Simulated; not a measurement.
Reactions of AlH5OSi, SMILES `[OH][AlH][SiH3]`.

Isolated molecules relaxed with PBE0-D4/def2-TZVP; ΔE leaves out vibrations. CCSD(T)/CBS adds triple-zeta CCSD(T) − MP2 to the extrapolated MP2 energy (def2 sets, frozen cores). This one scheme is used for every species. DFT in def2-TZVPP. One conformer a species, not always the lowest.

```tsv
reaction	ωB97X-V (kJ/mol)	PBE-D4 (kJ/mol)	B2PLYP (kJ/mol)	CCSD(T)/CBS(def2) (kJ/mol)
`[OH][AlH][SiH3]` + `F[SiH2]P` → `F[SiH2]P[SiH3]` + `[OH][AlH2]`	-20	-16	-19	-22
`[OH][AlH][SiH3]` + HCl → `[OH][AlH][Cl]` + SiH₄	-166	-149	-172	-167
`[OH][AlH][SiH3]` + `C=CCCF` → `F[CH2][AlH][SiH3]` + `C=CCO`	220	209	226	227
`[OH][AlH][SiH3]` + `C[SiH](O)S` → `C[SiH](S)O[SiH3]` + `[OH][AlH2]`	-95	-70	-99	-97
`[OH][AlH][SiH3]` + NH₃ → `[NH2][AlH][SiH3]` + H₂O	42	38	44	39
`[OH][AlH][SiH3]` + `N#C[SiH2]P` → `[OH][AlH][SiH2]P` + `N#C[SiH3]`	-1	-3	-3	-4
```

Largest T1 diagnostic: 0.014, for `[OH][AlH][SiH2]P`.

Wall-clock times of runs on species here: PBE0-D4/def2-TZVP vibrational analysis (17 runs), 0.8 s to 3.6 min each. They ran on 2 to 4 threads of various AMD EPYC and Arm Neoverse processors (where recorded). Some shared hosts; development build.
